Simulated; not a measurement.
AlF3 (SMILES [F][Al]([F])[F]), singlet, geometry from GFN2-xTB (such geometries of metal compounds can be far from the true shape).

The program was given this input:
Input:
```yaml
crystal:
  periodic: [false, false, false]
  atoms:
    - {symbol: Al, position_ang: [0.00000000, -0.00000000, -0.00000000]}
    - {symbol: F, position_ang: [-0.02093275, 1.63085400, 0.03791596]}
    - {symbol: F, position_ang: [1.42318261, -0.79710311, -0.02717492]}
    - {symbol: F, position_ang: [-1.40224986, -0.83375089, -0.01074104]}
basis:
  gaussian:
    orbitals: cc-pVDZ
hamiltonian:
  xc: pbe
  dispersion: d3bj
```

**Question.** Give the number of basis functions at the level PBE-D3BJ/cc-pVDZ.

**Answer.** 60

**Question.** Estimate the total energy that PBE-D3BJ/cc-pVDZ returns for this input.

**Answer.** -541.742191 Ha
